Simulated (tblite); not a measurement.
Species: C₄H₄F₄O₂.
Atom-mapped SMILES: `[F:1][C@@H:2]1[O:3][CH2:4][C@H:5]([C:6]([F:7])([F:8])[F:9])[O:10]1` (hydrogens: H11 on C2; H12, H13 on C4; H14 on C5)

Computed geometry: GFN2-xTB, gas phase.

Problem. List the bond lengths, angles and torsions at this level.

Solution. 
```csv
bond,length (Å)
F1–C2,1.379
C2–O3,1.360
O3–C4,1.418
C4–C5,1.546
C5–C6,1.535
"C6–F7, C6–F8",1.331
C6–F9,1.346
C5–O10,1.414
C2–O10,1.376
C2–H11,1.095
C4–H12,1.089
C4–H13,1.096
C5–H14,1.096
```

Bonds in one row agree within 0.01 Å and their mean is given. A selection of angles:
```csv
angle,degrees
F1–C2–O3,109.8
F1–C2–O10,109.1
F1–C2–H11,106.5
O3–C2–O10,108.3
O3–C2–H11,112.0
O10–C2–H11,111.1
C2–O3–C4,105.9
O3–C4–C5,102.8
O3–C4–H12,108.2
O3–C4–H13,110.4
C5–C4–H12,113.7
C5–C4–H13,111.1
H12–C4–H13,110.4
C4–C5–C6,112.1
C4–C5–O10,103.9
C4–C5–H14,113.6
C6–C5–O10,111.7
C6–C5–H14,107.1
O10–C5–H14,108.4
C5–C6–F7,112.0
C5–C6–F8,113.6
C5–C6–F9,109.5
F7–C6–F8,107.7
C2–O10–C5,107.4
```

Dihedral angles: F1–C2–O3–C4 -83° (synclinal); C2–O3–C4–C5 -28° (synperiplanar); O3–C4–C5–C6 132° (anticlinal); C4–C5–C6–F7 -178° (antiperiplanar); C4–C5–O10–C2 9° (synperiplanar); F1–C2–O10–C5 91° (anticlinal).

The 4 C–F bonds span 1.330 Å (C6–F8, drawn single) to 1.379 Å (F1–C2, drawn single), a spread of 0.049 Å. Of the pairs four or more bonds apart, F8···H13 is among the closest relative to their van der Waals radii: 2.51 Å, 94 % of the sum of Bondi's values. The C–O distances run from 1.360 Å (C2–O3, drawn single) to 1.418 Å (O3–C4, drawn single), a spread of 0.058 Å. The 5-membered ring C2–O3–C4–C5–O10 has internal angles of 102.8° to 108.3° (sum 528°, against 540° for a flat polygon); it is puckered, 0.13 Å rms from its mean plane, widest ring torsion 36°. O3 (cyclic ether oxygen) is bent (angle 105.9°).

Point group: C1 (no symmetry element, even within 0.4 Å). Its GFN2-xTB frequencies are all real (lowest 39 cm⁻¹). The numbers are those of one conformer.

Hardware: one thread, Arm Neoverse N1 (aarch64), on a shared host. Cost: 0.79 s of wall time. This is the geometry optimisation.
